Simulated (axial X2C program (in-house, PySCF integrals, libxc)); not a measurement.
## TsO⁻: from Re and ωe to a spectrum

A bond curve at the PBE0 level, 2c, was computed with an axial X2C code built on PySCF integrals (basis Ts dyall-acv3z [15s17p12d9f1g], O dyall-av3z [7s6p3d2f] (cores contracted in-house)) for the state Ω = 0 (closed shell). Its fit gives Re = 2.1998 Å, ωe = 487.8 cm⁻¹, ωexe = 2.96 cm⁻¹ and αe = 1.685e-03 cm⁻¹; the masses are 294.0000 and 15.9949 u. Two-component means X2C with spin–orbit coupling and atomic mean-field Coulomb and Gaunt terms.

**Question.** Find the reduced mass, Be and the force constant.

**Answer.** From the PBE0 values: μ = 15.1696 u. Be = 16.8576/(μ Re²) = 0.2296 cm⁻¹. k = 5.8918×10⁻⁷ μ ωe² = 2.13 mdyn/Å.

**Question.** A Morse curve ties αe to the other constants (Pekeris). How well does that hold?

**Answer.** αe(Morse) = 6Be²/ωe × (√(ωexe/Be) − 1) = 1.680e-03 cm⁻¹; the PBE0 curve gives 1.685e-03 cm⁻¹, a ratio of 1.00.

**Question.** Estimate the centrifugal constant by the Kratzer relation.

**Answer.** D = 4Be³/ωe² = 2.04e-07 cm⁻¹.

**Question.** Give B0, the J = 1←0 line in GHz and the most populated J at 300 K (kT = 208.5 cm⁻¹).

**Answer.** B0 = Be − αe/2 = 0.2288 cm⁻¹; 2B0 = 13.72 GHz; J(max) ≈ √(kT/2B0) − 1/2 = 20.8, so J = 21.

**Question.** Where do the fundamental and the first overtone lie?

**Answer.** ν(1←0) = ωe − 2ωexe = 481.9 cm⁻¹; ν(2←0) = 2ωe − 6ωexe = 957.8 cm⁻¹.

The state is a single determinant with fixed occupations, the lowest that a limited PBE0 search found. The highest occupied level of some functionals is positive through self-interaction error; at Hartree–Fock it is bound. PBE0 can misorder states that lie within some tenths of an eV, so this need not be the ground state of the molecule. The nearest other 2c determinant of the search, Ω = 2, lies 0.40 eV up at the distance of the search.

The run behind this (2 atoms in its input) needed 21 s of wall time on one thread of Arm Neoverse N1. The host was shared, so the time is rough.
